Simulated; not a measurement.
Reactions of C2H10Si3, SMILES `C[SiH2]C1[SiH2][SiH2]1`.

Computed with an electronic-structure code on PBE0-D4/def2-TZVP structures; ΔE is electronic, products minus reactants. CBS: MP2 limit from def2 TZ/QZ plus the TZ coupled-cluster correction, frozen cores. This one scheme is used for every species. Functionals use def2-TZVPP. B3LYP here is the variant with VWN-RPA as its local correlation; programs differ in this. For Ge, Se outer-core shells are correlated without core-valence functions, which leaves a few kJ/mol of doubt a bond. Scalar relativity is left out up to krypton. Each species was taken in one conformer, which may not be the lowest. Close contacts that the SMILES don't draw, and that count in the energies: H···Si 1.62 Å in `C[SiH2]C1[SiH2][SiH2]1`.

```tsv
reaction	HF/CBS(def2) (kcal/mol)	B3LYP-D4 (kcal/mol)	ωB97M-V (kcal/mol)	CCSD(T)/CBS(def2) (kcal/mol)
`C[SiH2]C1[SiH2][SiH2]1` + `BN[SiH3]` → `BN([SiH3])[SiH2]C` + `C1[SiH2][SiH2]1`	-21.0	-14.5	-13.0	-15.1
`C[SiH2]C1[SiH2][SiH2]1` + `N[PH][AlH2]` → `C[SiH2]N[PH][AlH2]` + `C1[SiH2][SiH2]1`	-24.3	-17.5	-15.4	-17.3
`C[SiH2]C1[SiH2][SiH2]1` + `C[SeH]` → `C[SiH2][Se]C` + `C1[SiH2][SiH2]1`	-23.7	-18.4	-16.6	-19.2
`C[SiH2]C1[SiH2][SiH2]1` + `N[SiH2]F` → `C[SiH2]N[SiH2]F` + `C1[SiH2][SiH2]1`	-25.1	-17.2	-15.6	-17.4
`C[SiH2]C1[SiH2][SiH2]1` + `BN[SiH](C)C` → `BN([SiH2]C)[SiH](C)C` + `C1[SiH2][SiH2]1`	-20.3	-15.0	-13.4	-15.4
`C[SiH2]C1[SiH2][SiH2]1` + H₂ → `C1[SiH2][SiH2]1` + `C[SiH3]`	-20.0	-8.3	-6.6	-7.9
`C[SiH2]C1[SiH2][SiH2]1` + GeH₄ → `[GeH3][CH]1[SiH2][SiH2]1` + `C[SiH3]`	-10.2	-4.0	-2.7	-6.2
`C[SiH2]C1[SiH2][SiH2]1` + `C1=NCO1` → `C[SiH2]C1N=CO1` + `C1[SiH2][SiH2]1`	-6.1	-2.4	-0.8	-2.4
```

Largest T1 diagnostic: 0.015, for `C1=NCO1`.

Wall times of runs on species here (2 to 21 atoms): PBE0-D4/def2-TZVPP single point (18 runs), 0.05 to 9 s each on 2 to 4 threads, plus one NVIDIA H100 GPU for 3 of the runs; PBE0-D4/def2-TZVP vibrational analysis (14 runs), 0.15 s to 9.8 min each on 2 to 4 threads, plus one NVIDIA H100 GPU for one of the runs. They ran on various AMD EPYC, Arm Neoverse and Intel Xeon processors (where recorded). Some hosts and some GPUs were shared, so the times are rough. The program was a development build.
